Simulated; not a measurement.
All-electron atom: Hs III in [Rn] 5f14 6d5 7s1 (the NIST ground configuration). Method: scalar-relativistic Kohn-Sham, LDA (Slater exchange, Perdew-Wang correlation), spin-polarised, spherical densities, finite nucleus; open shells are filled with parallel spins first (spin-orbit coupling, left out, can overturn this in heavy ions); Fermi nuclear charge, rms radius 5.97 fm (estimated from 0.836 A^(1/3) + 0.57 fm); computed with a radial shooting solver on a logarithmic mesh with Libxc functionals.

Normalised radial functions P(r) = r R(r), r in bohr:

r	6p up	5f up	7s down
0.000463	0.0015	0.0000	0.0312
0.0006325	0.0024	0.0000	0.0372
0.0008573	0.0038	0.0000	0.0436
0.001171	0.0062	0.0000	0.0505
0.0016	0.0100	0.0000	0.0573
0.002186	0.0159	0.0000	0.0631
0.002962	0.0249	0.0000	0.0664
0.004047	0.0390	0.0000	0.0654
0.005529	0.0600	0.0001	0.0572
0.007553	0.0898	0.0002	0.0389
0.01024	0.1274	0.0005	0.0095
0.01398	0.1711	0.0014	-0.0309
0.01911	0.2070	0.0042	-0.0723
0.02589	0.2099	0.0115	-0.0948
0.03537	0.1454	0.0305	-0.0743
0.04833	-0.0071	0.0754	0.0026
0.06602	-0.2015	0.1686	0.1007
0.08948	-0.2890	0.3254	0.1269
0.1222	-0.1131	0.5362	0.0100
0.167	0.2556	0.6867	-0.1567
0.2281	0.3794	0.5737	-0.1260
0.3092	-0.0341	0.0807	0.1279
0.4224	-0.5400	-0.6542	0.2380
0.5771	-0.3242	-1.1712	-0.0642
0.7884	0.5010	-1.1687	-0.3701
1.068	1.0311	-0.8095	-0.1912
1.46	0.9002	-0.4017	0.3423
1.994	0.4546	-0.1420	0.7128
2.703	0.1391	-0.0348	0.6760
3.692	0.0217	-0.0048	0.3859
5.044	0.0015	-0.0003	0.1272
6.891	0.0000	0.0000	0.0210

6p up: eigenvalue -67.523 eV, 4 radial nodes at r = 0.0478, 0.135, 0.304, 0.659 bohr, <r> = 1.29 bohr, 90 % of the charge inside 1.85 bohr. 5f up: eigenvalue -62.609 eV, 1 radial node at r = 0.321 bohr, <r> = 0.804 bohr, 90 % of the charge inside 1.23 bohr. 7s down (empty): eigenvalue -22.026 eV, 6 radial nodes at r = 0.0111, 0.0479, 0.124, 0.269, 0.550, 1.20 bohr, <r> = 2.54 bohr, 90 % of the charge inside 3.65 bohr.

Run time: the run behind this took 0.29 s of wall time on one thread (processor not recorded).
